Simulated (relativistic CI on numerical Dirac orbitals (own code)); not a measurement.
Computed by Dirac-Coulomb-Breit CI, orbitals from a KLI potential per configuration, model QED, unscaled Slater integrals (own radial code, finite nucleus).

The strongest absorption lines from the ground level of an ion, among the configurations computed and to levels below about 194 eV (vacuum wavelength in nm, gf): 6.8841 (1.4), 6.9310 (0.45), 6.9653 (14), 7.0755 (7.8), 7.7127 (0.62), 8.8017 (1), 8.8148 (0.82), 9.0264 (0.92).

Which ion is it?
A. Es²⁸⁺
B. Bk²⁸⁺
C. Bk²⁶⁺
D. Bk²⁴⁺

C. Bk²⁶⁺ has 71 electrons and the ground level 5s2.5p6.5d3 4F_3/2; the strongest line goes to 5s2.5p6.5d2.5f 4G°_5/2. The pattern of lines fixes the number of electrons, and along that sequence the line energies rise steadily with the charge (about as its square where n changes within one kind of shell, about linearly where n is kept but much faster in heavy ions where fine structure, which grows about as Z⁴, sets the gap, and irregularly where shells cross), which fixes Z. Configurations outside the model, such as inner-shell arrays, can give stronger lines. At this charge energies of transitions that change n are usually good to better than 1 %, and those within a shell (Δn = 0) to a few per cent. Terms inside the open d or f shell come out 10 to 20 % too wide with unscaled integrals.

LS names give the leading component of a level, which can be under half, so a name can repeat, a term be missing and a line seem to break the LS rules.

Run time: the calculation behind this took 4.8 s on one thread of Arm Neoverse N1. The host was shared with other jobs.
